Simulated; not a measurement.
Reactions of `BB[CH2][InH2]`.

Isolated molecules relaxed with PBE0-D4/def2-TZVP; ΔE leaves out vibrations. CCSD(T)/CBS is the MP2 limit (def2-TZVPP, def2-QZVPP) plus CCSD(T) − MP2 in def2-TZVPP, frozen cores. This one scheme is used for every species, atoms too. For atomizations the MP2-based limit and the directly extrapolated one differ by several kJ/mol either way, and by 10 to 25 for some Ge, Se and Sn compounds, so smaller differences from it don't rank the levels. DFT in def2-TZVPP. No spin–orbit coupling; open shells (•) take unrestricted orbitals. Spin–orbit coupling would lower the free atoms: a little for B, C; strongly for In. def2 core potentials past Kr. For I, In outer-core shells are correlated without core-valence functions, so the limit isn't a true one: a few kJ/mol of doubt a bond, and 10 to 20 or more in all where bonds break to atoms. One conformer a species, not always the lowest.

```
                                                      reaction  CCSD(T)/CBS(def2) (kJ/mol)
                 `BB[CH2][InH2]` + NH₃ → `N[CH2][InH2]` + `BB`                           ?
`BB[CH2][InH2]` + `[OH][AlH2]` → `BB[O][AlH2]` + `[CH3][InH2]`                         -65
                      `BB[CH2][InH2]` → 2 B• + C• + 7 H• + In•                        3447
           `BB[CH2][InH2]` + SiH₄ → `[SiH3]B[CH2][InH2]` + BH₃                          -5
                       `BB[CH2][InH2]` + H₂ → `BBC` + `[InH3]`                          19
               `BB[CH2][InH2]` + `CCO` → `CC[O][InH2]` + `BBC`                           ?
                    `BB[CH2][InH2]` + HI → `[InH2][I]` + `BBC`                        -129
                `BB[CH2][InH2]` + HCl → `BBCl` + `[CH3][InH2]`                         -34
```

**Question.** Fill in the missing values. (An estimate is asked.)

**Answer.** The program gave: `BB[CH2][InH2]` + NH₃ → `N[CH2][InH2]` + `BB`: +155.2 kJ/mol; `BB[CH2][InH2]` + `CCO` → `CC[O][InH2]` + `BBC`: -6.2 kJ/mol.

Largest T1 diagnostic: 0.016, for `CC[O][InH2]`.

Wall times of runs on species here (2 to 12 atoms): PBE0-D4/def2-TZVPP single point (19 runs), 0.05 to 4.4 s each on 2 to 4 threads; CCSD(T)/def2-QZVPP single point (9 runs), 0.15 to 33 s each on 2 threads, plus one NVIDIA H100 GPU for one of the runs; PBE0-D4/def2-TZVP relaxation (19 runs), 0.15 to 99 s each on 2 to 4 threads; PBE0-D4/def2-TZVP vibrational analysis (19 runs), 0.15 s to 5.3 min each on 2 to 4 threads. They ran on various AMD EPYC, Arm Neoverse and Intel Xeon processors (where recorded). Some hosts and some GPUs were shared, so the times are rough. The program was a development build.
